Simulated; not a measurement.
Results of a calculation; reference values are marked as such.
Q: Rf X, configuration [Rn] 5f9. Code: a radial shooting solver on a logarithmic mesh with Libxc functionals. Model: Dirac Kohn-Sham, LDA (Slater exchange, Perdew-Wang correlation), spin-unpolarised, spherical densities, finite nucleus; open shells are shared between the two j in proportion to 2j + 1; Fermi nuclear charge, rms radius 5.95 fm (estimated from 0.836 A^(1/3) + 0.57 fm). Some entries of the table are withheld. Estimate them.

| orbital | occ. | eigenvalue (eV) | <1/r> (bohr^-1) |
|---|---|---|---|
| 1s1/2 | 2 | -157164.6 | 155.6 |
| 2s1/2 | 2 | -30961.85 | 40.64 |
| 2p1/2 | 2 | -30061.03 | 40.85 |
| 2p3/2 | 4 | -22877.70 | 26.31 |
| 3s1/2 | 2 | -8227.510 | 14.52 |
| 3p1/2 | 2 | -7798.613 | (1) |
| 3p3/2 | 4 | -6091.643 | (2) |
| 3d3/2 | 4 | -5415.417 | 10.51 |
| 3d5/2 | 6 | -5098.100 | 9.846 |
| 4s1/2 | 2 | -2354.796 | 6.223 |
| 4p1/2 | 2 | (3) | 6.128 |
| 4p3/2 | 4 | (4) | 4.800 |
| 4d3/2 | 4 | -1358.329 | 4.633 |
| 4d5/2 | 6 | -1276.585 | 4.397 |
| 4f5/2 | 6 | -853.9286 | 4.171 |
| 4f7/2 | 8 | -830.6643 | 4.083 |
| 5s1/2 | 2 | -675.4697 | 2.861 |
| 5p1/2 | 2 | (5) | 2.756 |
| 5p3/2 | 4 | (6) | 2.246 |
| 5d3/2 | 4 | -331.1232 | (7) |
| 5d5/2 | 6 | -311.7977 | (8) |
| 6s1/2 | 2 | -212.8465 | 1.292 |
| 6p1/2 | 2 | (9) | 1.199 |
| 5f5/2 | 3.85714 | (10) | 1.571 |
| 5f7/2 | 5.14286 | (11) | 1.538 |
| 6p3/2 | 4 | (12) | 1.005 |
| 6d3/2 | 0 | -113.4598 | 0.8485 |
| 6d5/2 | 0 | -109.8310 | 0.8189 |
| 7s1/2 | 0 | -97.5463 | 0.6614 |
| 7p1/2 | 0 | -86.2744 | 0.6156 |
| 7p3/2 | 0 | -76.9956 | 0.5464 |
| 6f5/2 | 0 | -70.2551 | 0.6144 |
| 6f7/2 | 0 | -69.6115 | 0.6083 |

A: 
(1) 3p1/2 <1/r> (bohr^-1): 14.48
(2) 3p3/2 <1/r> (bohr^-1): 10.61
(3) 4p1/2 eigenvalue (eV): -2151.217
(4) 4p3/2 eigenvalue (eV): -1679.085
(5) 5p1/2 eigenvalue (eV): -588.4041
(6) 5p3/2 eigenvalue (eV): -459.4203
(7) 5d3/2 <1/r> (bohr^-1): 2.043
(8) 5d5/2 <1/r> (bohr^-1): 1.949
(9) 6p1/2 eigenvalue (eV): -182.2918
(10) 5f5/2 eigenvalue (eV): -163.7834
(11) 5f7/2 eigenvalue (eV): -160.0652
(12) 6p3/2 eigenvalue (eV): -153.5478

The calculation behind this took 0.28 s on one thread (processor not recorded).
